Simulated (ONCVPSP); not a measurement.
# Pa: ONCV pseudisation with PBE, scalar-relativistic reference atom.

protactinium (Pa), optimised norm-conserving Vanderbilt (ONCV), made with ONCVPSP 4.0.1 (PBE, scalar-relativistic). Core [Xe] 4f14 5d10, reference 5f2 6s2 6p6 6d2 7s1. Waves: 6s+7s: rc 2.90 bohr, ncon 4, nbas 8, qcut 3.6 1/bohr, 2 projectors; 6p: rc 2.15 bohr, ncon 4, nbas 9, qcut 3.4 1/bohr, 3 projectors, debl 2.9 Ha; 6d: rc 3.85 bohr, ncon 3, nbas 7, qcut 4.3 1/bohr, 2 projectors, debl 2.6 Ha; 5f: rc 1.35 bohr, ncon 3, nbas 6, qcut 7.8 1/bohr, 2 projectors, debl 1.6 Ha. Local part: polynomial inside 0.95 bohr (lpopt 4, dvloc0 3 Ha). Core correction: Teter function, fcfact 3.25, rcfact 1.1.

All-electron outer shells of the reference configuration (PBE, scalar-relativistic, ld1.x):

```csv
shell,level (eV),outermost node (bohr),outermost maximum (bohr)
5d,-92.31,0.43,0.82
6s,-44.83,0.80,1.39
6p,-21.64,0.91,1.65
7s,-3.84,1.80,3.58
6d,-1.92,1.10,2.49
5f,-1.58,0.45,1.11
```

Problem. Does the generator finish with these settings?

Solution. Yes, a potential is produced and its reference levels are reproduced.

Problem. Estimate the cutoffs (Ha) at which the residual kinetic energy of the hardest occupied pseudo-wave falls to 1 and 0.1 mHa per electron.

Solution. 82 Ha and 136 Ha.

Problem. What does a ghost test show?

Solution. Ghosts flagged at negative energy: s at -137.5 eV, f at -317.3 eV; GHOST(+) flagged for d at 63.2 eV, p at 121.1 eV. A true bound ghost makes a file unfit for plane-wave use.

Problem. Which valence shell sets the plane-wave cutoff?

Solution. 5f: 82 Ha for 1 mHa per electron, against 24 Ha for 6p.

Its largest configuration-test error is -50 meV (5f2 6s2 6p5 6d1 7s2). 1 of 4 tests not solved or not reliable.

The ONCVPSP run behind this took 8.2 s (wall time) on one thread (processor not recorded).
